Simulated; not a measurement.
Results of a calculation; reference values are marked as such.
Lu4+, configuration [Kr] 4d10 4f13 5p6 6p2 (not the ground configuration). Code: a radial shooting solver on a logarithmic mesh with Libxc functionals. Model: Dirac Kohn-Sham, exchange-only PBE, spin-unpolarised, spherical densities, finite nucleus; open shells fill j = l - 1/2 first; Fermi nuclear charge, rms radius 5.37 fm.

Spin-orbit splittings of the eigenvalues, e(l+1/2) - e(l-1/2), with zeta = 2 splitting/(2l+1) and mean radii in bohr:

| shell | occ. | splitting (eV) | zeta (eV) | <r> j=l-1/2 | <r> j=l+1/2 |
|---|---|---|---|---|---|
| 2p | 6 | 1118 | 745.1 | 0.06740 | 0.07502 |
| 3p | 6 | 238.4 | 158.9 | 0.2020 | 0.2162 |
| 3d | 10 | 52.05 | 20.82 | 0.1898 | 0.1942 |
| 4p | 6 | 54.37 | 36.24 | 0.4845 | 0.5169 |
| 4d | 10 | 9.964 | 3.986 | 0.5390 | 0.5502 |
| 4f | 13 | 1.647 | 0.4705 | 0.6611 | 0.6704 |
| 5p | 6 | 8.506 | 5.670 | 1.218 | 1.300 |
| 5d | 0 | 1.017 | 0.4070 | 1.654 | 1.686 |
| 5f | 0 | 0.07029 | 0.02008 | 3.120 | 3.136 |
| 6p | 2 | 1.778 | 1.185 | 2.782 | 2.925 |
| 7p | 0 | 0.6843 | 0.4562 | 5.044 | 5.226 |

The calculation behind this took 0.15 s of wall time on one thread (processor not recorded).
